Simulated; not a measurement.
Reactions of C$_{3}$H$_{8}$Cl$_{2}$InN, SMILES `CC(C)[NH][In]([Cl])[Cl]`.

Gas-phase electronic energies from the program, PBE0-D4/def2-TZVP geometries. CCSD(T)/CBS is the MP2 limit (def2-TZVPP, def2-QZVPP) plus CCSD(T) − MP2 in def2-TZVPP, frozen cores. This one scheme is used for every species. Elements past krypton have def2 core potentials. For Ge, In, Se, Sn outer-core shells are correlated without core-valence functions, which leaves a few kJ/mol of doubt a bond. Scalar relativity is left out up to krypton. Each species was taken in one conformer, which may not be the lowest.

**Question.** Order these by ΔE at CCSD(T)/CBS, lowest first. (An estimate is asked.)
A. `CC(C)[NH][In]([Cl])[Cl]` + `[CH3][Ge]([CH3])([F])[Cl]` → `[F][In]([Cl])[Cl]` + `CC(C)[NH][Ge]([CH3])([CH3])[Cl]`
B. `CC(C)[NH][In]([Cl])[Cl]` + ethane → `[CH3][In]([Cl])[Cl]` + `CNC(C)C`
C. `CC(C)[NH][In]([Cl])[Cl]` + CH₃SH → `C[S][In]([Cl])[Cl]` + `CC(C)N`
D. `CC(C)[NH][In]([Cl])[Cl]` + `[NH2][Al]([F])[F]` → `CC(C)[NH][Al]([F])[F]` + `[NH2][In]([Cl])[Cl]`
E. `CC(C)[NH][In]([Cl])[Cl]` + H₂Se → `[Cl][In]([Cl])[SeH]` + `CC(C)N`
F. `CC(C)[NH][In]([Cl])[Cl]` + silanol → `[SiH3][O][In]([Cl])[Cl]` + `CC(C)N`
G. `CC(C)[NH][In]([Cl])[Cl]` + `[OH][Sn][F]` → `CC(C)[O][Sn][F]` + `[NH2][In]([Cl])[Cl]`

**Answer.** E (-93.7 kJ/mol), C (-68.6 kJ/mol), F (-19.2 kJ/mol), G (+2.0 kJ/mol), D (+10.5 kJ/mol), A (+25.0 kJ/mol), B (+49.9 kJ/mol).

Largest T1 diagnostic: 0.018, for `[OH][Sn][F]`.

Wall-clock times of runs on species here: PBE0-D4/def2-TZVP vibrational analysis (15 runs), 4.5 s to 3.5 min each. They ran on 2 to 4 threads of various AMD EPYC, Arm Neoverse and Intel Xeon processors (where recorded), plus one NVIDIA H100 GPU for one of the runs. Some shared hosts and GPUs; development build.
